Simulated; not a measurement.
Species: C10H7Cl, SMILES `Clc1cc2cccccc-2c1` (charge 0, multiplicity 1).

Question: Give a relaxed geometry from PBE0-D3(BJ)/def2-SVP.

Answer: the end point of this relaxation (outside a Z-matrix the atoms follow the SMILES, hydrogens last).
Cartesian coordinates (Å) in one orientation:
```xyz
18

Cl     4.420     0.006     0.079
C      2.706     0.004     0.049
C      1.917    -1.155    -0.004
C      0.576    -0.745    -0.014
C     -0.530    -1.591    -0.062
C     -1.886    -1.265    -0.075
C     -2.482    -0.003    -0.045
C     -1.891     1.260     0.008
C     -0.536     1.590     0.043
C      0.573     0.746     0.035
C      1.912     1.160     0.072
H      2.282    -2.179    -0.031
H     -0.295    -2.660    -0.093
H     -2.575    -2.113    -0.116
H     -3.576    -0.005    -0.064
H     -2.583     2.107     0.023
H     -0.306     2.660     0.082
H      2.274     2.185     0.112
```
